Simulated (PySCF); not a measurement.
H6BP, triplet, at the geometry of the source list (a higher spin typed on purpose: for a closed-shell molecule this is an excited state); TPSS/6-31G** (PySCF).

The PySCF input:
```python
from pyscf import gto, scf, dft

mol = gto.M(
    atom='''
B     0.366900    0.855500    0.592500
H     1.485500    0.566000    0.882400
H     0.288000    1.789500   -0.142700
H    -0.370500    0.916100    1.526200
P    -0.266100   -0.620400   -0.429700
H     0.356400   -0.976100   -1.619000
H    -1.563300   -0.633400   -0.925200
H    -0.296900   -1.897200    0.115600
''',
    basis='6-31g**',
    charge=0,
    spin=2,
    verbose=4,
    symmetry=True,
)

mf = dft.UKS(mol)
mf.xc = 'tpss'
mf.kernel()
mf.analyze()
```

It wrote (shortened):

```
PySCF version 2.14.0

[INPUT] verbose = 4
[INPUT] num. atoms = 8
[INPUT] num. electrons = 26
[INPUT] charge = 0
[INPUT] spin (= nelec alpha-beta = 2S) = 2
[INPUT] symmetry True subgroup None
[INPUT] Mole.unit = angstrom
[INPUT] Symbol           X                Y                Z      unit          X                Y                Z       unit  Magmom
[...]
nuclear repulsion = 59.9868669422835
point group symmetry = C1
symmetry origin: [0. 0. 0.]
symmetry axis x: [1. 0. 0.]
symmetry axis y: [0. 1. 0.]
symmetry axis z: [0. 0. 1.]
num. orbitals of irrep A = 62
number of shells = 32
number of NR pGTOs = 120
number of NR cGTOs = 62
basis = 6-31g**
ecp = {}

******** <class 'pyscf.dft.uks.UKS'> ********
method = UKS
initial guess = minao
damping factor = 0
level_shift factor = 0
DIIS = <class 'pyscf.scf.diis.CDIIS'>
diis_start_cycle = 1
diis_space = 8
diis_damp = 0
SCF conv_tol = 1e-09
SCF conv_tol_grad = None
SCF max_cycles = 50
direct_scf = True
direct_scf_tol = 1e-13
number electrons alpha = 14  beta = 12
XC library pyscf.dft.libxc version 7.1.2
    S. Lehtola, C. Steigemann, M. J. T. Oliveira, and M. A. L. Marques,  SoftwareX 7, 1–5 (2018)
XC functionals = tpss
    J. Tao, J. P. Perdew, V. N. Staroverov, and G. E. Scuseria,  Phys. Rev. Lett. 91, 146401 (2003)
    J. P. Perdew, J. Tao, V. N. Staroverov, and G. E. Scuseria,  J. Chem. Phys. 120, 6898 (2004)
    J. Tao, J. P. Perdew, V. N. Staroverov, and G. E. Scuseria,  Phys. Rev. Lett. 91, 146401 (2003)
    J. P. Perdew, J. Tao, V. N. Staroverov, and G. E. Scuseria,  J. Chem. Phys. 120, 6898 (2004)
radial grids:
    Treutler-Ahlrichs [JCP 102, 346 (1995); DOI:10.1063/1.469408] (M4) radial grids

becke partition: Becke, JCP 88, 2547 (1988); DOI:10.1063/1.454033
pruning grids: <function nwchem_prune>
grids dens level: 3
symmetrized grids: True
atomic radii adjust function: <function treutler_atomic_radii_adjust>
small_rho_cutoff = 0
Set gradient conv threshold to 3.16228e-05
tot grids = 92080
init E= -369.654261867207

cycle= 1 E= -369.497613085509  delta_E= 0.157  |g|= 0.17  |ddm|= 3.26

cycle= 2 E= -369.438353692791  delta_E= 0.0593  |g|= 0.296  |ddm|= 1.25

cycle= 3 E= -369.514626117418  delta_E= -0.0763  |g|= 0.094  |ddm|= 1.19

cycle= 4 E= -369.518733499943  delta_E= -0.00411  |g|= 0.0671  |ddm|= 0.504

cycle= 5 E= -369.521987675903  delta_E= -0.00325  |g|= 0.0327  |ddm|= 0.511

cycle= 6 E= -369.523094064517  delta_E= -0.00111  |g|= 0.0128  |ddm|= 0.243

cycle= 7 E= -369.523283808736  delta_E= -0.00019  |g|= 0.00511  |ddm|= 0.193

cycle= 8 E= -369.523327273137  delta_E= -4.35e-05  |g|= 0.00302  |ddm|= 0.0766

cycle= 9 E= -369.523354106168  delta_E= -2.68e-05  |g|= 0.00363  |ddm|= 0.0973

cycle= 10 E= -369.523391563915  delta_E= -3.75e-05  |g|= 0.00345  |ddm|= 0.15

cycle= 11 E= -369.523428926295  delta_E= -3.74e-05  |g|= 0.00206  |ddm|= 0.203

cycle= 12 E= -369.523439280142  delta_E= -1.04e-05  |g|= 0.000883  |ddm|= 0.0959

cycle= 13 E= -369.523440863606  delta_E= -1.58e-06  |g|= 0.000426  |ddm|= 0.0193

cycle= 14 E= -369.523442028184  delta_E= -1.16e-06  |g|= 0.000271  |ddm|= 0.0357

cycle= 15 E= -369.523442297332  delta_E= -2.69e-07  |g|= 0.000168  |ddm|= 0.00725

cycle= 16 E= -369.523442403941  delta_E= -1.07e-07  |g|= 0.000114  |ddm|= 0.0121

cycle= 17 E= -369.523442421052  delta_E= -1.71e-08  |g|= 7.54e-05  |ddm|= 0.00103

cycle= 18 E= -369.523442425635  delta_E= -4.58e-09  |g|= 2.4e-05  |ddm|= 0.000913

cycle= 19 E= -369.523442426935  delta_E= -1.3e-09  |g|= 1.31e-05  |ddm|= 0.000571

cycle= 20 E= -369.523442428434  delta_E= -1.5e-09  |g|= 1.03e-05  |ddm|= 0.0015

cycle= 21 E= -369.523442428717  delta_E= -2.83e-10  |g|= 4.86e-06  |ddm|= 0.000647

Extra cycle  E= -369.523442428732  delta_E= -1.46e-11  |g|= 3.76e-06  |ddm|= 5.27e-05
converged SCF energy = -369.523442428732  <S^2> = 2.0078906  2S+1 = 3.0052558
**** SCF Summaries ****
Total Energy =                        -369.523442428731698
Nuclear Repulsion Energy =              59.986866942283463
One-electron Energy =                 -626.440782780752443
Two-electron Energy =                  196.930473409737289
Two-electron Coulomb Energy =          226.549342622556793
DFT Exchange-Correlation Energy =      -29.618869212819504
**** MO energy ****
                             alpha | beta                alpha | beta
[...]
To work with the spin densities directly, `use mulliken_meta_spin()` only printing them here.

 ** Mulliken spin pop alpha/beta on meta-lowdin orthogonal AOs **
 ** Mulliken Spin Density (per AO)  **
spin_pop of  0 B 1s       -0.00001
spin_pop of  0 B 2s        0.00467
spin_pop of  0 B 3s        0.00046
spin_pop of  0 B 2px      -0.01635
spin_pop of  0 B 2py       0.14419
spin_pop of  0 B 2pz       0.19726
spin_pop of  0 B 3px       0.00192
spin_pop of  0 B 3py       0.00252
spin_pop of  0 B 3pz       0.00387
spin_pop of  0 B 3dxy      0.00154
spin_pop of  0 B 3dyz      0.00139
spin_pop of  0 B 3dz^2     0.00158
spin_pop of  0 B 3dxz      0.00063
spin_pop of  0 B 3dx2-y2    0.00043
spin_pop of  1 H 1s        0.01272
spin_pop of  1 H 2s        0.00032
spin_pop of  1 H 2px      -0.00001
spin_pop of  1 H 2py       0.00014
spin_pop of  1 H 2pz      -0.00001
spin_pop of  2 H 1s        0.01268
spin_pop of  2 H 2s        0.00035
spin_pop of  2 H 2px       0.00004
spin_pop of  2 H 2py      -0.00007
spin_pop of  2 H 2pz       0.00014
spin_pop of  3 H 1s        0.22919
spin_pop of  3 H 2s        0.00133
spin_pop of  3 H 2px       0.00061
spin_pop of  3 H 2py       0.00038
spin_pop of  3 H 2pz       0.00006
spin_pop of  4 P 1s        0.00001
spin_pop of  4 P 2s        0.00090
spin_pop of  4 P 3s        0.03676
spin_pop of  4 P 4s        0.00041
spin_pop of  4 P 2px       0.00001
spin_pop of  4 P 2py       0.00002
spin_pop of  4 P 2pz       0.00002
spin_pop of  4 P 3px       0.24084
spin_pop of  4 P 3py       0.18409
spin_pop of  4 P 3pz       0.33399
spin_pop of  4 P 4px       0.02407
spin_pop of  4 P 4py       0.00396
spin_pop of  4 P 4pz       0.01869
spin_pop of  4 P 3dxy      0.00142
spin_pop of  4 P 3dyz      0.00749
spin_pop of  4 P 3dz^2     0.01008
spin_pop of  4 P 3dxz      0.01021
spin_pop of  4 P 3dx2-y2   -0.00071
spin_pop of  5 H 1s        0.40136
spin_pop of  5 H 2s        0.02865
spin_pop of  5 H 2px       0.00079
spin_pop of  5 H 2py      -0.00015
spin_pop of  5 H 2pz       0.00028
spin_pop of  6 H 1s        0.04516
spin_pop of  6 H 2s        0.00550
spin_pop of  6 H 2px       0.00056
spin_pop of  6 H 2py       0.00002
spin_pop of  6 H 2pz      -0.00002
spin_pop of  7 H 1s        0.03816
spin_pop of  7 H 2s        0.00490
spin_pop of  7 H 2px       0.00032
spin_pop of  7 H 2py      -0.00019
spin_pop of  7 H 2pz       0.00042
 ** Mulliken Spin Density (per atom)  **
spin density of  0 B =      0.34412
spin density of  1 H =      0.01315
spin density of  2 H =      0.01314
spin density of  3 H =      0.23157
spin density of  4 P =      0.87225
spin density of  5 H =      0.43093
spin density of  6 H =      0.05122
spin density of  7 H =      0.04361
 ** Mulliken pop alpha/beta on meta-lowdin orthogonal AOs **
 ** Mulliken pop       alpha | beta **
In total            14.00000 | 12.00000
 ** Mulliken atomic charges   ( Nelec_alpha | Nelec_beta ) **
charge of  0B =     -0.40718  (     2.87565      2.53153 )
charge of  1H =      0.03995  (     0.48660      0.47345 )
charge of  2H =      0.03845  (     0.48734      0.47420 )
charge of  3H =      0.12302  (     0.55427      0.32271 )
charge of  4P =      0.40498  (     7.73364      6.86139 )
charge of  5H =     -0.16171  (     0.79632      0.36539 )
charge of  6H =     -0.02146  (     0.53634      0.48512 )
charge of  7H =     -0.01604  (     0.52983      0.48621 )
Dipole moment(X, Y, Z, Debye): -0.62789, -0.64874, -0.03728
```
